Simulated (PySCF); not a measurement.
Someone meant to run M062X/3-21G (PySCF) on C4H10As (SMILES [CH2]C(C)(C)[AsH2]), doublet, geometry from GFN2-xTB.

Here is a job for PySCF.
```python
from pyscf import gto, scf, dft

mol = gto.M(
    atom='''
C    -1.39971709   -0.02774727    1.36922598
C    -0.97812280    0.12996158    0.02429981
C    -1.15233389    1.53356131   -0.53733861
C    -1.49034675   -0.93643955   -0.93293301
As    1.18561052   -0.16271413    0.00291320
H    -1.39896124    0.80490829    2.04952295
H    -1.64575139   -0.99849019    1.76069133
H    -2.21201114    1.76154937   -0.65414947
H    -0.67256403    1.62200928   -1.51394067
H    -0.71436310    2.27203018    0.13412416
H    -1.00997176   -0.84356970   -1.90882687
H    -2.56686577   -0.83152136   -1.06945470
H    -1.28979208   -1.93286927   -0.53933096
H     1.39548342    0.69269203    1.21828712
H     1.11277329   -1.37318878    0.88741642
''',
    basis='3-21g',
    spin=3,
    verbose=4,
)

mf = dft.UKS(mol)
mf.xc = 'm062x'
mf.kernel()
```

The log (banner, timings and long lists left out):

```
PySCF version 2.14.0

[INPUT] verbose = 4
[INPUT] num. atoms = 15
[INPUT] num. electrons = 67
[INPUT] charge = 0
[INPUT] spin (= nelec alpha-beta = 2S) = 3
[INPUT] symmetry False subgroup None
[INPUT] Mole.unit = angstrom
[INPUT] Symbol           X                Y                Z      unit          X                Y                Z       unit  Magmom
[INPUT]  1 C     -1.399717090000  -0.027747270000   1.369225980000 AA   -2.645081951973  -0.052434741004   2.587462104839 Bohr   0.0
[INPUT]  2 C     -0.978122800000   0.129961580000   0.024299810000 AA   -1.848384208193   0.245591792916   0.045919985779 Bohr   0.0
[INPUT]  3 C     -1.152333890000   1.533561310000  -0.537338610000 AA   -2.177595456155   2.898010871129  -1.015422809054 Bohr   0.0
[INPUT]  4 C     -1.490346750000  -0.936439550000  -0.932933010000 AA   -2.816347188136  -1.769614281711  -1.762987881466 Bohr   0.0
[INPUT]  5 As     1.185610520000  -0.162714130000   0.002913200000 AA    2.240479173203  -0.307485142297   0.005505150146 Bohr   0.0
[INPUT]  6 H     -1.398961240000   0.804908290000   2.049522950000 AA   -2.643653602482   1.521056223492   3.873037061511 Bohr   0.0
[INPUT]  7 H     -1.645751390000  -0.998490190000   1.760691330000 AA   -3.110019396222  -1.886872997165   3.327224403596 Bohr   0.0
[INPUT]  8 H     -2.212011140000   1.761549370000  -0.654149470000 AA   -4.180095239087   3.328845864200  -1.236163342829 Bohr   0.0
[INPUT]  9 H     -0.672564030000   1.622009280000  -1.513940670000 AA   -1.270961817934   3.065153310703  -2.860933235141 Bohr   0.0
[INPUT] 10 H     -0.714363100000   2.272030180000   0.134124160000 AA   -1.349950612495   4.293514786946   0.253457929087 Bohr   0.0
[INPUT] 11 H     -1.009971760000  -0.843569700000  -1.908826870000 AA   -1.908570019945  -1.594115699982  -3.607160003511 Bohr   0.0
[INPUT] 12 H     -2.566865770000  -0.831521360000  -1.069454700000 AA   -4.850673303821  -1.571347637126  -2.020976485629 Bohr   0.0
[INPUT] 13 H     -1.289792080000  -1.932869270000  -0.539330960000 AA   -2.437353788833  -3.652593554888  -1.019187804899 Bohr   0.0
[INPUT] 14 H      1.395483420000   0.692692030000   1.218287120000 AA    2.637081475171   1.308998225369   2.302228997885 Bohr   0.0
[INPUT] 15 H      1.112773290000  -1.373188780000   0.887416420000 AA    2.102836756831  -2.594950711526   1.676973992242 Bohr   0.0

nuclear repulsion = 349.969801563265
number of shells = 50
number of NR pGTOs = 144
number of NR cGTOs = 78
basis = 3-21g
ecp = {}

******** <class 'pyscf.dft.uks.UKS'> ********
method = UKS
initial guess = minao
damping factor = 0
level_shift factor = 0
DIIS = <class 'pyscf.scf.diis.CDIIS'>
diis_start_cycle = 1
diis_space = 8
diis_damp = 0
SCF conv_tol = 1e-09
SCF conv_tol_grad = None
SCF max_cycles = 50
direct_scf = True
direct_scf_tol = 1e-13
number electrons alpha = 35  beta = 32
XC library pyscf.dft.libxc version 7.1.2
    S. Lehtola, C. Steigemann, M. J. T. Oliveira, and M. A. L. Marques,  SoftwareX 7, 1–5 (2018)
XC functionals = m062x
    Y. Zhao and D. G. Truhlar,  Theor. Chem. Acc. 120, 215 (2008)
    Y. Zhao and D. G. Truhlar,  Theor. Chem. Acc. 120, 215 (2008)
radial grids:
    Treutler-Ahlrichs [JCP 102, 346 (1995); DOI:10.1063/1.469408] (M4) radial grids

becke partition: Becke, JCP 88, 2547 (1988); DOI:10.1063/1.454033
pruning grids: <function nwchem_prune>
grids dens level: 3
symmetrized grids: False
atomic radii adjust function: <function treutler_atomic_radii_adjust>
small_rho_cutoff = 0
Set gradient conv threshold to 3.16228e-05
tot grids = 174976
init E= -2380.97225095151

cycle= 1 E= -2382.40864037184  delta_E= -1.44  |g|= 0.188  |ddm|= 3.26

cycle= 2 E= -2382.43769715261  delta_E= -0.0291  |g|= 0.096  |ddm|= 0.514

cycle= 3 E= -2382.4444265531  delta_E= -0.00673  |g|= 0.0304  |ddm|= 0.247

cycle= 4 E= -2382.44554271859  delta_E= -0.00112  |g|= 0.0107  |ddm|= 0.11

cycle= 5 E= -2382.4457428176  delta_E= -0.0002  |g|= 0.00575  |ddm|= 0.0423

cycle= 6 E= -2382.44582120083  delta_E= -7.84e-05  |g|= 0.00203  |ddm|= 0.0305

cycle= 7 E= -2382.44583997968  delta_E= -1.88e-05  |g|= 0.00165  |ddm|= 0.0114

cycle= 8 E= -2382.44585201229  delta_E= -1.2e-05  |g|= 0.000886  |ddm|= 0.0126

cycle= 9 E= -2382.44586028773  delta_E= -8.28e-06  |g|= 0.00038  |ddm|= 0.0171

cycle= 10 E= -2382.44586172246  delta_E= -1.43e-06  |g|= 0.000159  |ddm|= 0.00878

cycle= 11 E= -2382.44586188625  delta_E= -1.64e-07  |g|= 5.74e-05  |ddm|= 0.00346

cycle= 12 E= -2382.4458618975  delta_E= -1.12e-08  |g|= 1.46e-05  |ddm|= 0.000777

cycle= 13 E= -2382.44586189833  delta_E= -8.3e-10  |g|= 5.27e-06  |ddm|= 0.000196

Extra cycle  E= -2382.44586189837  delta_E= -4e-11  |g|= 3.3e-06  |ddm|= 1.93e-05
converged SCF energy = -2382.44586189837  <S^2> = 3.758935  2S+1 = 4.004465
```

Task: Diagnose this run.

Result: The spin was typed as 3, another state of the same parity. The run ends without an error, but with the wrong result: -2382.44586 Eh against -2382.65324 Eh for the correct input (130.1 kcal/mol). Signs: electrons (alpha, beta) 35, 32 in place of 34, 33; <S^2> 3.76 in place of 0.77. Mend: spin=1.
```diff
     basis='3-21g',
-    spin=3,
+    spin=1,
 )
```
